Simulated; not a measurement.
Reactions of C$_{3}$H$_{6}$BNO, SMILES `NB(O)C1C=C1`.

Calculated with an electronic-structure code (gas phase, PBE0-D4/def2-TZVP geometries, no zero-point term in ΔE). CCSD(T)/CBS adds triple-zeta CCSD(T) − MP2 to the extrapolated MP2 energy (def2 sets, frozen cores). This one scheme is used for every species. Functionals use def2-TZVPP. One conformer a species, not always the lowest.

```json
{"reaction": "`NB(O)C1C=C1` + H₂ → `C1=CC1` + `NBO`", "CCSD(T)/CBS(def2) (kJ/mol)": "?"}
{"reaction": "`NB(O)C1C=C1` + `O[SiH3]` → `NB(O)O[SiH3]` + `C1=CC1`", "CCSD(T)/CBS(def2) (kJ/mol)": "-114"}
{"reaction": "`NB(O)C1C=C1` + NH₃ → `NC1C=C1` + `NBO`", "CCSD(T)/CBS(def2) (kJ/mol)": "55"}
{"reaction": "`NB(O)C1C=C1` + `C=N` → `C=NB(N)O` + `C1=CC1`", "CCSD(T)/CBS(def2) (kJ/mol)": "-43"}
{"reaction": "`NB(O)C1C=C1` + `NCF` → `NB(O)NCF` + `C1=CC1`", "CCSD(T)/CBS(def2) (kJ/mol)": "-72"}
```

Problem. Fill in the missing values. (Estimate.)

Solution. Computed: `NB(O)C1C=C1` + H₂ → `C1=CC1` + `NBO`: -20.7 kJ/mol.

Largest T1 diagnostic: 0.012, for `C=NB(N)O`.

Wall-clock times of runs on species here: PBE0-D4/def2-TZVP vibrational analysis (12 runs), 0.15 s to 2.7 min each. They ran on 2 to 4 threads of various AMD EPYC, Arm Neoverse and Intel Xeon processors (where recorded). Some shared hosts; development build.
